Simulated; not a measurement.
Pm+, 60 electrons, occupied as [Kr] 4d10 4f5 5s1 5p6 6s1 5f1 (not the ground configuration).

Calculated with a radial shooting solver on a logarithmic mesh with Libxc functionals: scalar-relativistic Kohn-Sham, OLYP, spin-polarised, spherical densities, finite nucleus; open shells are filled with parallel spins first (spin-orbit coupling, left out, can overturn this in heavy ions); Fermi nuclear charge, rms radius 4.962 fm.

Energy parts (hartree):
total: -10021.8632
kinetic: 10687.8949
electron-nucleus: -24335.0184
Hartree: 3857.4975
exchange-correlation: -232.2372

Orbitals (lengths in bohr, moments of r in powers of bohr; r(max) is where P^2 peaks; r(90%) holds 90 % of the orbital's charge):
orbital,occ.,eigenvalue (hartree),r(max),r(90%),<r>
1s up,1,-1654.795,0.01479,0.0419,0.02318
1s down,1,-1654.790,0.01479,0.0419,0.02318
2s up,1,-269.7079,0.08380,0.153,0.09896
2s down,1,-269.7039,0.08380,0.153,0.09896
2p up,3,-240.9715,0.06762,0.142,0.08710
2p down,3,-240.9678,0.06762,0.142,0.08710
3s up,1,-59.28755,0.2386,0.382,0.2605
3s down,1,-59.22307,0.2385,0.382,0.2603
3p up,3,-50.26175,0.2338,0.387,0.2588
3p down,3,-50.19715,0.2337,0.387,0.2585
3d up,5,-37.89552,0.1917,0.368,0.2361
3d down,5,-37.84530,0.1915,0.368,0.2358
4s up,1,-12.29379,0.5519,0.852,0.5930
4s down,1,-12.13685,0.5518,0.851,0.5926
4p up,3,-9.33241,0.5761,0.914,0.6280
4p down,3,-9.17388,0.5759,0.912,0.6272
4d up,5,-5.15126,0.6025,1.03,0.6881
4d down,5,-4.98604,0.6021,1.03,0.6868
4f up,5,-0.69698,0.6353,1.66,0.9676
4f down,0,-0.53296,0.6357,1.78,1.013
5s up,1,-2.13185,1.277,2.01,1.407
5s down,0,-1.98696,1.295,2.06,1.436
5p up,3,-1.38917,1.435,2.35,1.617
5p down,3,-1.27710,1.467,2.42,1.665
5f up,1,-0.08949,7.488,11.7,7.897
6s up,1,-0.44445,3.204,4.99,3.510
6s down,0,-0.42589,3.313,5.07,3.584

The highest occupied level is 5f up at -2.435 eV. The configuration is held as typed, so some empty levels lie below it. The electron density at the nucleus is 5.136e+05 e/bohr^3 (large components only). The spin density at the nucleus is 262.7 e/bohr^3 (1s 0.9, 2s -0.2, 3s -10.6, 4s 1.5, 5s 236.3, 6s 34.7). Spin moment in Bohr magnetons: 8.

Timing: the run behind this took 0.42 s of wall time on one thread (processor not recorded).
